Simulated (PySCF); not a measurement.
Geometry:
```csv
atom,x (Å),y (Å),z (Å)
Ga1,0.208,0.364,-2.397
O2,0.425,0.739,-0.314
C3,1.233,-0.183,0.427
C4,0.262,-1.010,1.284
C5,-1.111,-0.365,1.030
C6,-0.749,0.993,0.457
H7,1.939,0.397,1.044
H8,1.808,-0.772,-0.299
H9,0.266,-2.069,0.994
H10,0.543,-0.956,2.346
H11,-1.674,-0.941,0.281
H12,-1.728,-0.290,1.936
H13,-1.500,1.432,-0.213
H14,-0.500,1.725,1.246
H15,1.729,0.498,-2.794
H16,-0.800,1.540,-2.704
H17,-0.382,-1.104,-2.262
```

Geometry: PBE0-D3(BJ)/def2-SVP; GIAO shifts from PySCF, gas phase, non-relativistic, averaged over equivalent atoms.

At PBE/pcSseg-1 (pcSseg-2 on Ga) (203 basis functions, 120 s wall time on 1 thread of an Intel Xeon, shared host):
```csv
atoms,δ (ppm)
Ga1,381.3
O2,74.3
C3/C6,75.5
C4/C5,27.3
H15/H16/H17,5.00
H7/H8/H13/H14,3.90
H9/H10/H11/H12,1.92
```

δ = σ(ref) − σ, references computed at the same level: ⁷¹Ga (σref 1747.17) vs [Ga(H2O)6]3+; ¹⁷O (σref 334.63) against H2O; TMS for ¹³C (σref 180.03) and ¹H (σref 31.20).

Q: Predict the values at PBE0/pcSseg-1 (pcSseg-2 on Ga) on the same geometry.

A: 
```tsv
atoms	δ at PBE0/pcSseg-1 (pcSseg-2 on Ga)	change
Ga1	376.4	-4.9
O2	57.8	-16.5
C3/C6	72.4	-3.1
C4/C5	25.9	-1.4
H15/H16/H17	4.75	-0.25
H7/H8/H13/H14	3.80	-0.10
H9/H10/H11/H12	1.87	-0.05
```

References, each an isolated molecule treated in the same way: [Ga(H2O)6]3+ for ⁷¹Ga (σ = 1817.03 ppm); H2O for ¹⁷O (σ = 334.56 ppm); ¹³C (σ = 184.41 ppm) and ¹H (σ = 31.27 ppm) vs TMS.

The largest change is at O2 (oxygen bonded to 2 C, Ga). Cost: 203 basis functions, 110 s wall time on 1 thread of an Intel Xeon, shared host.

Relativistic effects, spin–orbit coupling among them, are left out; they matter for Ga and for the light atoms bonded to it. Experimental scales use liquid or dissolved standards, which lie at an offset from isolated H2O (liquid H2O: subtract about 36 ppm).
